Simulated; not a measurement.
Reactions of BrClSn (`[Cl][Sn][Br]`).

Isolated molecules relaxed with PBE0-D4/def2-TZVP; ΔE leaves out vibrations. CCSD(T)/CBS is the MP2 limit (def2-TZVPP, def2-QZVPP) plus CCSD(T) − MP2 in def2-TZVPP, frozen cores. This one scheme is used for every species. def2 core potentials past Kr. For Br, Sn outer-core shells are correlated without core-valence functions, which leaves a few kJ/mol of doubt a bond. Scalar relativity is left out up to krypton. Each species was taken in one conformer, which may not be the lowest.

| reaction | CCSD(T)/CBS(def2) (kcal/mol) |
| --- | --- |
| `[Cl][Sn][Br]` + HCl → `[Cl][Sn][Cl]` + HBr | 3.5 |
| `[Cl][Sn][Br]` + H₂O → `[OH][Sn][Cl]` + HBr | 20.0 |
| `[Cl][Sn][Br]` + NH₃ → `[NH2][Sn][Br]` + HCl | ? |
| `[Cl][Sn][Br]` + CH₃SH → `C[S][Sn][Cl]` + HBr | ? |
| `[Cl][Sn][Br]` + HBr → `[Br][Sn][Br]` + HCl | -3.6 |
| `[Cl][Sn][Br]` + H–F → `[F][Sn][Br]` + HCl | 7.4 |
| `[Cl][Sn][Br]` + CH₃OH → `C[O][Sn][Cl]` + HBr | ? |
| `[Cl][Sn][Br]` + CH₃OH → `C[O][Sn][Br]` + HCl | 12.7 |
| `[Cl][Sn][Br]` + silanol → `[SiH3][O][Sn][Cl]` + HBr | 12.6 |
| `[Cl][Sn][Br]` + H₂S → `[SH][Sn][Cl]` + HBr | 11.0 |

Q: Fill in the missing values. (Best estimate.)

A: the program gave: `[Cl][Sn][Br]` + NH₃ → `[NH2][Sn][Br]` + HCl: +20.3 kcal/mol; `[Cl][Sn][Br]` + CH₃SH → `C[S][Sn][Cl]` + HBr: +10.6 kcal/mol; `[Cl][Sn][Br]` + CH₃OH → `C[O][Sn][Cl]` + HBr: +16.3 kcal/mol.

Largest T1 diagnostic: 0.017, for `C[O][Sn][Cl]`.

Wall-clock times of runs on species here (2 to 7 atoms): PBE0-D4/def2-TZVPP single point (20 runs), 0.15 to 7.5 s each; PBE0-D4/def2-TZVP vibrational analysis (19 runs), 0.8 s to 2.8 min each. They ran on 2 to 4 threads of various AMD EPYC, Arm Neoverse and Intel Xeon processors (where recorded). Some hosts were shared, so the times are rough. The program was a development build.
